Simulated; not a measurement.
```yaml
crystal:
  periodic: [false, false, false]
  atoms:
    - {symbol: C, position_ang: [-1.685690, 1.445780, 1.074322]}
    - {symbol: O, position_ang: [-0.816673, 0.363390, 1.223073]}
    - {symbol: Al, position_ang: [0.280218, -0.438648, 0.215599]}
    - {symbol: C, position_ang: [1.258194, -1.936874, 0.974931]}
    - {symbol: Si, position_ang: [0.536050, 0.372886, -2.093773]}
    - {symbol: H, position_ang: [-2.713412, 1.136941, 1.292986]}
    - {symbol: H, position_ang: [-1.419581, 2.243305, 1.776245]}
    - {symbol: H, position_ang: [-1.667143, 1.866460, 0.060463]}
    - {symbol: H, position_ang: [1.005251, -2.091106, 2.026366]}
    - {symbol: H, position_ang: [2.339169, -1.780618, 0.903092]}
    - {symbol: H, position_ang: [1.040711, -2.862913, 0.433182]}
    - {symbol: H, position_ang: [1.853237, 1.050238, -2.283100]}
    - {symbol: H, position_ang: [-0.515231, 1.351002, -2.497372]}
    - {symbol: H, position_ang: [0.491898, -0.748846, -3.077215]}
basis:
  gaussian: {orbitals: aug-pcseg-2, fitting: {mean_field: cc-pVTZ-jkfit}}
total_charge: -1
magnetization: {spin_polarized: true, initial_magnetization: 1}
hamiltonian: {xc: {name: HF}}
correlation: {method: mp2, frozen_orbitals: {C: 0}}
output: {forces: true}
```

```sh
$ dft run in.yaml --threads 4 --pin off --events-out ev --progress --plain --max-ram 10444MiB
```

It prints (some lines left out):

```
Functional definition: HF
Error: "frozen_orbitals" has no count for O
```

Task: What is wrong with this run?

Result: Frozen orbitals are typed for one element alone, and the program wants a count for each. The input was rejected before any iteration.
